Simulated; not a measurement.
The lawrencium ion Lr4+, configuration [Rn] 5f12 7p1 (not the ground configuration). Calculated with a radial shooting solver on a logarithmic mesh with Libxc functionals: non-relativistic Kohn-Sham, PBE, spin-polarised, spherical densities, point nucleus; open shells are filled with parallel spins first (spin-orbit coupling, left out, can overturn this in heavy ions); relativity is left out, which matters for an element this heavy.

Local quantities along the radius. ELF = 1/(1 + alpha^2) is the electron localisation function; alpha = (tau - tau_W)/tau_unif compares the Pauli kinetic energy density with that of the uniform gas (summed over spins); -r V(r) is the screened charge that the Kohn-Sham potential of spin up presents (atomic units); r v_xc is r times the local exchange-correlation potential of spin up (hartree bohr).

| r (bohr) | ELF | alpha | -r V(r) | r v_xc |
|---|---|---|---|---|
| 0.000783 | 0.999 | 0.02562 | 102.5 | -0.1029 |
| 0.001078 | 0.999 | 0.02780 | 102.3 | -0.1268 |
| 0.001473 | 0.999 | 0.03102 | 102.0 | -0.1571 |
| 0.002013 | 0.999 | 0.03604 | 101.7 | -0.1959 |
| 0.002772 | 0.998 | 0.04453 | 101.1 | -0.2453 |
| 0.003786 | 0.997 | 0.05912 | 100.4 | -0.3029 |
| 0.005214 | 0.992 | 0.08799 | 99.49 | -0.3692 |
| 0.007124 | 0.978 | 0.1485 | 98.24 | -0.4350 |
| 0.00981 | 0.918 | 0.2993 | 96.56 | -0.4936 |
| 0.0134 | 0.693 | 0.6654 | 94.42 | -0.5329 |
| 0.01831 | 0.383 | 1.270 | 91.67 | -0.5586 |
| 0.02521 | 0.388 | 1.256 | 88.11 | -0.6363 |
| 0.03445 | 0.635 | 0.7584 | 83.84 | -0.8018 |
| 0.04744 | 0.678 | 0.6894 | 78.44 | -0.9202 |
| 0.06481 | 0.440 | 1.129 | 72.13 | -0.9473 |
| 0.08925 | 0.478 | 1.044 | 64.72 | -1.079 |
| 0.1219 | 0.661 | 0.7162 | 56.69 | -1.260 |
| 0.1666 | 0.397 | 1.233 | 48.02 | -1.219 |
| 0.2294 | 0.544 | 0.9160 | 39.07 | -1.413 |
| 0.3134 | 0.695 | 0.6631 | 30.79 | -1.514 |
| 0.4316 | 0.249 | 1.738 | 23.14 | -1.194 |
| 0.5896 | 0.643 | 0.7443 | 16.91 | -1.487 |
| 0.8119 | 0.576 | 0.8587 | 11.66 | -1.468 |
| 1.109 | 0.382 | 1.272 | 8.273 | -1.270 |
| 1.515 | 0.595 | 0.8258 | 6.369 | -1.164 |
| 2.087 | 0.291 | 1.561 | 5.266 | -0.8267 |
| 2.851 | 0.093 | 3.114 | 4.791 | -0.6316 |
| 3.926 | 0.406 | 1.209 | 4.603 | -0.5705 |
| 5.364 | 0.101 | 2.985 | 4.479 | -0.4762 |
| 7.387 | 0.001 | 28.76 | 4.193 | -0.1933 |

On this mesh the ELF has minima near r = 0.021, 0.076, 0.20, 0.43, 1.1, 2.4 bohr, which separate the shells, and maxima near 0.040 (0.70), 0.12 (0.66), 0.27 (0.70), 0.69 (0.69), 1.5 (0.59), 3.9 (0.41).

Cost: the calculation behind this took 0.26 s of wall time on one thread (processor not recorded).
